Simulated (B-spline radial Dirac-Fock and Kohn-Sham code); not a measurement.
Total and shell-resolved photoionisation of Rn⁴⁺

System: radon as Rn⁴⁺ in the configuration 1s2 2s2 2p6 3s2 3p6 3d10 4s2 4p6 4d10 4f14 5s2 5p6 5d10 6s2 6p2.

Model: the independent-particle Dirac-Slater model, thresholds from Dirac-Fock. Program: a B-spline atomic structure program.

Computed thresholds (eV): K 98445.3, L1 18108.2, L2 17383.3, L3 14664.4, M1 4536.1, M2 4210.7, M3 3589.7, M4 3067.6, M5 2939.6, N1 1151.3, N2 1007.6, N3 850.2, N4 617.8, N5 588.5, N6 282.7, N7 275.9, O1 268.0, O2 213.9, O3 181.2, O4 100.5, O5 96.08, P1 66.24, P2 53.03, P3 47.72.

| photon energy (eV) | total (b) | K (%) | L (%) | M (%) | N (%) | O (%) | P (%) |
| --- | --- | --- | --- | --- | --- | --- | --- |
| 166 | 681200 | – | – | – | – | 89.3 | 10.7 |
| 236 | 583700 | – | – | – | – | 92.3 | 7.7 |
| 2984.4 | 587600 | – | – | 61.5 | 33.6 | 4.7 | 0.2 |
| 4390 | 393600 | – | – | 76.6 | 20.1 | 3.2 | 0.2 |
| 5414.7 | 246800 | – | – | 77.5 | 19.2 | 3.2 | 0.2 |
| 6010 | 190800 | – | – | 77.4 | 19.1 | 3.2 | 0.2 |
| 8690 | 75530 | – | – | 77.0 | 19.2 | 3.5 | 0.2 |
| 15000 | 45180 | – | 59.2 | 31.3 | 7.9 | 1.5 | 0.1 |
| 22162.9 | 26380 | – | 74.9 | 19.1 | 4.9 | 1.0 | 0.1 |
| 40000 | 5594 | – | 75.7 | 18.5 | 4.7 | 1.0 | 0.1 |
| 59318.2 | 1935 | – | 75.9 | 18.3 | 4.7 | 1.0 | 0.1 |
| 88600 | 648.3 | – | 76.0 | 18.2 | 4.7 | 1.0 | 0.1 |
| 150000 | 734.9 | 79.1 | 15.9 | 3.8 | 1.0 | 0.2 | 0.0 |
